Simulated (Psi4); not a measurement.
C2H5S (SMILES [CH2]CS), doublet, geometry from GFN2-xTB. Base run: Psi4 with CCSD/STO-3G.

The Psi4 input:
```
memory 2 GB

molecule {
0 2
C     1.61539525    0.63943463   -0.03512315
C     0.21878868    0.89346518    0.00021965
S    -0.81137019   -0.79030408    0.02102048
H    -1.99136572   -0.17871072   -0.04841009
H    -0.12927624    1.36835515    0.91318129
H    -0.17336809    1.36397293   -0.89715921
H     2.16151512    0.45934979    0.87196639
H     2.10931445    0.43449933   -0.96648507
}

set {
  basis sto-3g
  reference uhf
}

energy('ccsd')
print_variables()
```

The base run was repeated with changes; each row names its change, and settings that it needs were set with it.

```
change            ΔE vs base (mEh)  MP2 correlation (Eh)  basis functions        outcome
----------------  ----------------  --------------------  ---------------  -------------
base                         0.000              -0.11508               24      converged
cc_type = df                -0.431              -0.11505               24      converged
freeze_core = on             1.214              -0.11369               24      converged
method = mp2.5              30.292              -0.11505               24      converged
method = mp2                   [?]              -0.11505               24      converged
method = scs-mp2            31.609              -0.11508               24      converged
puream = on                  0.000              -0.11508               24      converged
method = mp3                   [?]              -0.11505               24      converged
method = cisd                    -                     -                -  input refused
method = lccd               -1.021              -0.11508               24      converged
```

What belongs in the gaps?


- method = mp2, ΔE vs base (mEh): 44.462
- method = mp3, ΔE vs base (mEh): 16.122

Open shells are given as the SCF converged; they aren't shown to be the lowest states, and a large step between rows can be another state.

- method = cisd: ended with `psi4.driver.p4util.exceptions.MissingMethodError: Method=cisd is not available for any derivative level under conditions CI_TYPE=CONV, REFERENCE=UHF, FREEZE_CORE=FALSE, QC_MODULE=(auto). See https://psicode.org/psi4manual/master/introduction.html#ss-cisd. Or d`
